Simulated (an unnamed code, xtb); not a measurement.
A geometry optimisation of CH7ClGeSi with r2SCAN-D4/def2-SVP

The starting geometry of this gas-phase singlet has its atoms placed at random.

```yaml
atoms:
  - { symbol: C, position_ang: [-0.8216, -1.5281, -1.3635] }
  - { symbol: Cl, position_ang: [0.1948, 2.3138, 1.2006] }
  - { symbol: Ge, position_ang: [-0.3409, 1.4577, -0.5715] }
  - { symbol: Si, position_ang: [0.7874, -1.3610, 0.7011] }
  - { symbol: H, position_ang: [-0.4658, 0.2120, 0.2601] }
  - { symbol: H, position_ang: [-0.7443, -1.9012, -0.5247] }
  - { symbol: H, position_ang: [0.3907, 0.7725, -1.8879] }
  - { symbol: H, position_ang: [0.3746, -1.2364, -1.8424] }
  - { symbol: H, position_ang: [0.8781, -2.3111, -0.8090] }
  - { symbol: H, position_ang: [-1.1134, 0.1312, -0.9335] }
  - { symbol: H, position_ang: [0.9794, -0.8363, 2.2667] }
```

**Question.** One run relaxed it with r2SCAN-D4/def2-SVP. What is a likely outcome?

**Answer.** It ends as a structure with H5 bridging Ge3 and Si4, given below by its coordinates. Distances that change by over a tenth: C1–H6 (0.92 → 1.10 Å), C1–H8 (1.32 → 1.10 Å), Ge3–H5 (1.50 → 1.90 Å), Si4–H11 (1.66 → 1.49 Å). Contacts that open: Ge3–H10 (1.58 → 4.39 Å). Contacts that close: C1–Si4 (2.62 → 1.87 Å), C1–H10 (1.74 → 1.10 Å), Si4–H5 (2.06 → 1.56 Å), Si4–H9 (1.79 → 1.48 Å).

The energy falls by 13.82 eV over 27 steps:

| step | E − E(last) (eV) |
| --- | --- |
| 1 | 13.822 |
| 4 | 5.588 |
| 7 | 1.698 |
| 10 | 0.492 |
| 13 | 0.130 |
| 15 | 0.060 |
| 18 | 0.018 |
| 21 | 0.005 |
| 24 | 0.001 |
| 27 | 0.000 |

Final geometry (Å):

```xyz
11

C    -0.7139   -1.7442   -1.0900
Cl    1.8966    2.3938    0.7748
Ge   -0.0956    2.1859   -0.2004
Si    0.1829   -0.8889    0.3086
H    -0.4812    0.4971    0.5739
H    -0.3392   -2.7759   -1.1939
H     0.4436    1.3231   -1.4434
H    -0.5518   -1.2222   -2.0451
H     1.6379   -0.7020    0.0863
H    -1.7966   -1.7965   -0.8963
H    -0.0637   -1.5570    1.6216
```

From the same start GFN2-xTB ends elsewhere, in pieces: CH6Si + ClGeH.

From so rough a start the end depends on the optimiser's path, so another program may land elsewhere. The end wasn't checked by frequencies. Run with the unnamed code, 83 s on 2 threads of Intel(R) Xeon(R) Platinum 8259CL CPU @ 2.50GHz (Skylake/Cascade Lake), on a shared host.
